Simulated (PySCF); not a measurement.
Isomers of C7H16O, one GFN2-xTB conformer each. Single-point energies are computed at PBE0/pcSseg-1 (PySCF, gas phase, no added dispersion term), electronic only.

```json
{"SMILES": "CCOC(C)(C)CC", "GFN2-xTB relative energy (kcal/mol)": "3.0"}
{"SMILES": "CCCCCOCC", "GFN2-xTB relative energy (kcal/mol)": "5.7"}
{"SMILES": "CCC[C@@H](C)OCC", "GFN2-xTB relative energy (kcal/mol)": "3.7"}
{"SMILES": "CCC(C)(C)CCO", "GFN2-xTB relative energy (kcal/mol)": "3.2"}
{"SMILES": "CCOCC(C)(C)C", "GFN2-xTB relative energy (kcal/mol)": "2.1"}
{"SMILES": "CC(C)[C@@H](C)[C@@H](C)O", "GFN2-xTB relative energy (kcal/mol)": "2.0"}
{"SMILES": "CC(C)OC(C)(C)C", "GFN2-xTB relative energy (kcal/mol)": "0.0"}
```

Conformers: `[CH3:1][CH2:2][O:3][C:4]([CH3:5])([CH3:6])[CH2:7][CH3:8]` with C1–C2–O3–C4 -175°, C2–O3–C4–C5 -174°, O3–C4–C7–C8 52°; `[CH3:1][CH2:2][CH2:3][CH2:4][CH2:5][O:6][CH2:7][CH3:8]` with C1–C2–C3–C4 178°, C2–C3–C4–C5 -178°, C3–C4–C5–O6 66°, C4–C5–O6–C7 169°, C5–O6–C7–C8 70°; `[CH3:1][CH2:2][CH2:3][C@@H:4]([CH3:5])[O:6][CH2:7][CH3:8]` with C1–C2–C3–C4 179°, C2–C3–C4–C5 173°, C3–C4–O6–C7 150°, C4–O6–C7–C8 -82°; `[CH3:1][CH2:2][C:3]([CH3:4])([CH3:5])[CH2:6][CH2:7][OH:8]` with C1–C2–C3–C4 -178°, C2–C3–C6–C7 -56°, C3–C6–C7–O8 178°, C6–C7–O8–H 57°; `[CH3:1][CH2:2][O:3][CH2:4][C:5]([CH3:6])([CH3:7])[CH3:8]` with C1–C2–O3–C4 72°, C2–O3–C4–C5 172°; `[CH3:1][CH:2]([CH3:3])[C@@H:4]([CH3:5])[C@@H:6]([CH3:7])[OH:8]` with C1–C2–C4–C5 165°, C2–C4–C6–C7 155°, C4–C6–O8–H -65°; `[CH3:1][CH:2]([CH3:3])[O:4][C:5]([CH3:6])([CH3:7])[CH3:8]` with C1–C2–O4–C5 120°.

What does PBE0/pcSseg-1 give for the same structures?

```
                  SMILES  PBE0/pcSseg-1 E (Eh)  PBE0/pcSseg-1 (kcal/mol)  GFN2-xTB (kcal/mol)  point group
CC(C)[C@@H](C)[C@@H](C)O            -351.13961                       0.0                  2.0           C1
          CC(C)OC(C)(C)C            -351.13851                       0.7                  0.0           Cs
            CCC(C)(C)CCO            -351.13587                       2.3                  3.2           C1
            CCOC(C)(C)CC            -351.13459                       3.2                  3.0           C1
            CCOCC(C)(C)C            -351.13338                       3.9                  2.1           C1
         CCC[C@@H](C)OCC            -351.13284                       4.2                  3.7           C1
                CCCCCOCC            -351.12926                       6.5                  5.7           C1
```

GFN2-xTB puts CC(C)OC(C)(C)C lowest instead; measured from each level's own lowest isomer, the values differ by up to 2.0 kcal/mol (CC(C)[C@@H](C)[C@@H](C)O: 2.0 against 0.0). As drawn, the lowest has an O–H bond, which the highest lacks. Neighbours under 2.5 kcal/mol apart (CC(C)[C@@H](C)[C@@H](C)O and CC(C)OC(C)(C)C; CC(C)OC(C)(C)C and CCC(C)(C)CCO; CCC(C)(C)CCO and CCOC(C)(C)CC; CCOC(C)(C)CC and CCOCC(C)(C)C; others) can change places with a better method, another conformer or zero-point energy.

Which frontier levels, dipoles and rotational constants go with these structures?

```tsv
SMILES	HOMO (eV, PBE0/pcSseg-1)	LUMO (eV)	dipole (D)	A, B, C (MHz)
CC(C)[C@@H](C)[C@@H](C)O	-7.49	1.21	1.59	2545, 1408, 1341
CC(C)OC(C)(C)C	-7.06	1.31	1.24	2955, 1352, 1199
CCC(C)(C)CCO	-7.56	1.27	1.69	2432, 1322, 1097
CCOC(C)(C)CC	-7.17	1.39	1.16	2433, 1459, 1198
CCOCC(C)(C)C	-7.27	1.40	1.19	3624, 1042, 1008
CCC[C@@H](C)OCC	-7.13	1.50	1.24	2464, 1213, 888.1
CCCCCOCC	-7.23	1.59	1.22	4722, 692.1, 652.2
```

Timing: 7 timed runs behind this (PBE0/pcSseg-1 NMR shielding; inputs of 24 atoms) needed 34 to 54 s of wall time each (median 41 s), on one thread of Intel Xeon Platinum 8488C (where recorded). Some hosts were shared with other jobs, which can slow a run.
